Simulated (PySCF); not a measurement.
# Unknowns

Calculated, not measured (PySCF 2.14.0 with density-fitted response routines): PBE0-D3(BJ)/def2-SVP structure, shieldings: GIAO PBE0/pcSseg-1, B3LYP/pcJ-1 coupling constants (spin–dipole term left out of most H,H and C,H couplings). Fast rotation and ring inversion assumed for equivalent nuclei, relativity neglected, one conformer, no solvent model.

Shifts are taken against calculated references (same method and geometry level): $^{1}$H and $^{13}$C against TMS. Multiplet labels drop J under 1 Hz and among equivalent protons, and merge close values. Unscaled 3J(H,H) run several per cent high. Vicinal couplings that depend on rotamer populations or ring flexing (ring, CH–CH, X–H and H–F types) are those of the one conformer. One-bond C–F couplings are unscaled and too large by tens of Hz. Shifts are as computed. Against solution values, carbons near 30 ppm lie about +2 ppm off and those near 130 ppm about +5 ppm. Of 1313 compounds with measured shifts, 239 miss one by over three times the rms of a fit or turn the order of signals round; such compounds aren't used in these exercises.

Problem. C$_{4}$H$_{5}$F. $^{1}$H NMR (600 MHz, computed): δ 5.08 (dqd, J = 55.0, 7.4, 3.3 Hz, 1H), 2.50 (dd, J = 6.0, 3.3 Hz, 1H), 1.49 (dd, J = 21.5, 7.4 Hz, 3H). $^{13}$C{$^{1}$H} NMR (computed): δ 85.2 (d, J = 24.4 Hz), 82.3 (d, J = 9.1 Hz), 78.8 (d, J = 231.2 Hz), 24.5 (d, J = 24.5 Hz). Give a structure.

Solution. `C#C[C@H](C)F`. The formula gives 2 degrees of unsaturation (no ring in the answer). 4 carbon signals for 4 carbons: no two carbons are equivalent. Carbon types of the structure: 1 × C, 2 × CH, 1 × CH3, which accounts for all hydrogens. δC 85.2: alkyne carbon; the triple bond shields along its axis, which puts it between sp3 and sp2 carbons. δC 82.3: terminal alkyne carbon; the triple bond shields along its axis, which puts it between sp3 and sp2 carbons. δC 78.8: propargylic sp3 CH bonded to F; the inductive effect lowers its shielding. δH 5.08: hydrogen on a propargylic sp3 CH bonded to F; its carbon carries F, which withdraws density. The protons at 5.08 and 1.49 share a coupling of 7.4 Hz (vicinal).

The data come from this structure; uniqueness wasn't tested.

Problem. C$_{13}$H$_{16}$. $^{1}$H NMR (300 MHz, computed): δ 3.53 (m, 1H), 3.49 (m, 2H), 3.48 (m, 1H), 3.25 (m, 2H), 2.38 (m, 1H), 1.83 (m, 1H), 1.68 (m, 2H), 1.61 (m, 2H), 1.58 (m, 1H), 1.21 (s, 3H). $^{13}$C{$^{1}$H} NMR (computed): δ 55.4, 50.4, 50.2, 48.4, 47.1, 39.8, 37.9, 23.9, 20.4, 19.8. What is it?

Solution. SMILES C[C@]12[C@H]3[C@@H]4[C@@H]5[C@H]3[C@H]1[C@]5(C1CCC1)[C@@H]42. Rings plus π bonds: 6 (6 rings in the answer). 10 carbon signals for 13 carbons: some carbons are equivalent by symmetry or fast rotation. Carbon types of the structure: 2 × C, 7 × CH, 3 × CH2, 1 × CH3, which accounts for all hydrogens. δC 50.2, 48.4, 47.1, 39.8, 37.9: sp3 CH in a ring; aliphatic region, no heteroatom directly attached. δC 23.9, 19.8: sp3 CH2 in a ring; saturated and bonded to C and H only. δC 20.4: methyl carbon; saturated and bonded to C and H only. δH 1.21: hydrogen on a methyl carbon; far from electronegative atoms and π systems.

The data come from this structure; uniqueness wasn't tested.

Wall-clock times with 10 to 29 atoms in the input: PBE0/pcSseg-1 NMR shielding (2 runs), 6.3 to 55 s each; B3LYP/pcJ-1 indirect spin-spin coupling (2 runs), 14 s to 2.8 min each. They ran on 1 to 2 threads of Intel Xeon 6975P-C (where recorded). Each time covers all that its run computed. Some hosts were shared with other jobs.
